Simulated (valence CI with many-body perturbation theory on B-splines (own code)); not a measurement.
Ladder of approximations for At53+

Computed by configuration interaction combined with many-body perturbation theory (CI+MBPT): four valence electrons over a frozen Dirac-Fock core [Ar] 3d10, a basis of 11 s, 11 p, 9 d, 7 f, 5 g, 2 h, 1 i functions for each j, with the one-electron correlation potential Σ1, the two-electron term Σ2, the three-electron term Σ3, Breit, model QED; selected CI, second order for the rest (own B-spline code, finite nucleus).

The last digits are not significant, and no measured levels were compared; by estimate large intervals hold to a few tenths of a per cent, small ones and those within an open d or f shell to about a per cent.

Each rung adds one term. CI alone is the Dirac-Coulomb CI over the frozen core; QED comes last and gives the full result, which names the levels. Energies are above (4s^2 4p1/2^2) J=0 on the same rung, in eV.

Levels are named by their leading jj configuration (3d3/2^4 stands for four electrons in 3d with j = 3/2), which in mixed levels can hold well under half, so a name can repeat and another be missing. Letters in brackets count levels of one name in rising energy.

```tsv
Level	CI alone	+ Σ1	+ Σ2	+ Σ3	+ Breit	Full
(4s^2 4p1/2 4p3/2) J=1	198.59	198.97	199.26	199.28	197.03	197.20
(4s^2 4p1/2 4p3/2) J=2	203.95	204.33	204.56	204.56	202.24	202.40
(4s 4p1/2^2 4p3/2) J=2	325.07	325.29	325.63	325.67	325.13	323.12
(4s 4p1/2^2 4p3/2) J=1	343.50	343.72	343.42	343.45	342.88	340.93
(4s^2 4p1/2 4d3/2) J=2	392.47	392.54	392.64	392.69	389.89	389.56
(4s^2 4p3/2^2) J=2	406.52	407.28	407.77	407.78	403.28	403.60
(4s^2 4p1/2 4d3/2) J=1	416.59	416.68	415.63	415.62	412.99	412.58
(4s^2 4p3/2^2) J=0	417.82	418.59	418.93	418.92	414.51	414.83
(4s^2 4p1/2 4d5/2) J=2	447.34	447.57	447.08	447.11	443.60	443.34
(4s^2 4p1/2 4d5/2) J=3	448.44	448.67	448.33	448.35	444.69	444.45
(4s 4p1/2 4p3/2^2) J=2 [a]	519.18	519.78	520.46	520.51	517.78	515.96
(4s 4p1/2^2 4d3/2) J=1	520.32	520.23	520.30	520.36	519.47	516.95
(4s 4p1/2^2 4d3/2) J=2	525.09	525.01	525.03	525.08	524.10	521.59
(4s 4p1/2 4p3/2^2) J=3	530.30	530.90	531.38	531.43	528.51	526.70
(4s 4p1/2 4p3/2^2) J=0	537.01	537.61	538.10	538.13	535.43	533.63
(4s 4p1/2 4p3/2^2) J=1 [a]	546.75	547.36	547.36	547.38	544.59	542.79
(4s 4p1/2 4p3/2^2) J=2 [b]	549.03	549.63	549.45	549.47	546.56	544.81
(4s 4p1/2 4p3/2^2) J=1 [b]	551.00	551.61	551.13	551.15	548.43	546.58
(4s 4p1/2^2 4d5/2) J=3	572.16	572.23	571.89	571.95	570.08	567.69
```

Problem. How does the ionisation energy move along the ladder, and which term matters most?

Solution. CI alone 3317.1, + Σ1 3319.1, + Σ2 3319.5, + Σ3 3319.4, + Breit 3314.4, + QED 3314.3 eV. The largest step is Breit, -5.0 eV. NIST lists 3312 ± 5 eV (theoretical).

Timing: the calculation behind this took 5.5 min of wall time on one thread of Intel Xeon Platinum 8259CL (Skylake/Cascade Lake). The host was shared with other jobs, which can slow a run.
